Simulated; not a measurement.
Reaction (SMILES): [Cl][Cs] -> [Cs][Cl] as doublet, charge +1 + e-

Wanted: adiabatic ionisation energy (0 K, with zero-point energies), in eV. Set-up: LANL2DZ with its own core potentials from Na on; open shells spin-unrestricted; def2 sets with scalar-relativistic core potentials past Kr; no spin-orbit coupling. Ab initio and DFT rows: single points at B3LYP-D3(BJ) geometries, with unscaled harmonic terms from B3LYP/6-31G* (LANL2DZ past Ar) at its own minima. The spin state of an ion or metal species was assumed, not searched.

```
species                         coefficient  E at B3LYP/LANL2DZ, Eh  E at B3LYP/def2-TZVPD, Eh  zero-point energy, kcal/mol
------------------------------  -----------  -------------------------------  ----------------------------------  ---------------------------
[Cl][Cs]                                 -1                        -34.89523                          -480.47514                         0.27
[Cl][Cs] as doublet, charge +1           +1                        -34.63058                          -480.17370                         0.06
```

 1 Eh = 27.2114 eV and 1 eV = 23.0605 kcal/mol.

Question: Work the quantity out at each level.

Answer: 
- B3LYP/LANL2DZ: the sum of coefficient times E is 0.26465 Eh, or 7.201 eV; the thermal terms add -0.009. Result: 7.19 eV.
- B3LYP/def2-TZVPD: the sum of coefficient times E is 0.30144 Eh, or 8.203 eV; the thermal terms add -0.009. Result: 8.19 eV.
